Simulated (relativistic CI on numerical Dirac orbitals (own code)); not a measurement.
Judd-Ofelt analysis for Fm⁶⁺

These numbers are calculated, not measured: Dirac-Coulomb-Breit CI, orbitals from a KLI potential per configuration, a model potential for QED, valence Slater integrals scaled by 0.8 (own radial code, finite nucleus).

Configuration 5f8 alone, in intermediate coupling. Take Ω₂ = 6.23, Ω₄ = 5.22, Ω₆ = 4.87 (10⁻²⁰ cm²) and refractive index n = 1.56 as given. A_ED = 64π⁴e²ν³ n(n² + 2)²/[27h(2J + 1)] Σ Ω_λ |U^λ|², in Gaussian units with ν in cm⁻¹, and A_MD is n³ times the free-ion magnetic-dipole rate; a dash marks a rate that is forbidden or under 2 % of the level's free-ion decay.

Emitting level 7F_4 at 22019 cm⁻¹ (radiative decay alone: multiphonon quenching in a host is left out, and the level can lie too high or too low):

```csv
To,ν (cm⁻¹),U² squared,U⁴ squared,U⁶ squared,Free-ion A(M1) (s⁻¹)
7F_6,22019,0.0000,0.0195,0.2081,-
5D_4,17112,0.0049,0.0000,0.0094,46.1
7F_5,13301,0.1963,0.0008,0.1017,51.7
7F_2,10852,0.0050,0.0058,0.0009,-
7F_3,9954,0.1176,0.0427,0.0314,18.1
7F_0,6889,0.0000,0.0061,0.0000,-
7F_1,6711,0.0000,0.0521,0.0000,-
7F_6,4053,0.2714,0.7186,0.0742,-
```

(1) Give the rates, branching ratios and the radiative lifetime.

## Answers

(1) The rates are:

```tsv
To	λ (nm)	A_ED (s⁻¹)	A_MD (s⁻¹)	β (%)
7F_6	454	3260	0	60.7
5D_4	584	105	175	5.2
7F_5	752	1110	196	24.3
7F_2	922	22.9	0	0.4
7F_3	1005	299	68.7	6.9
7F_0	1452	2.86	0	0.1
7F_1	1490	22.5	0	0.4
7F_6	2467	106	0	2.0
```

τ_rad = 1.86e-04 s. Computed level positions enter as ν³, so measured ones would change the rates. For the strongest line (454 nm) and an assumed effective width Δλ = 6.2 nm (300 cm⁻¹), the Füchtbauer-Ladenburg formula σ = λ⁴A/(8πcn²Δλ) gives a peak emission cross-section of 1.2 × 10⁻²⁰ cm². The line to 7F_6 has a large U² element and is therefore hypersensitive to the surroundings through Ω₂.

Run time: the run behind this needed 0.37 s (wall time) on one thread (processor not recorded).
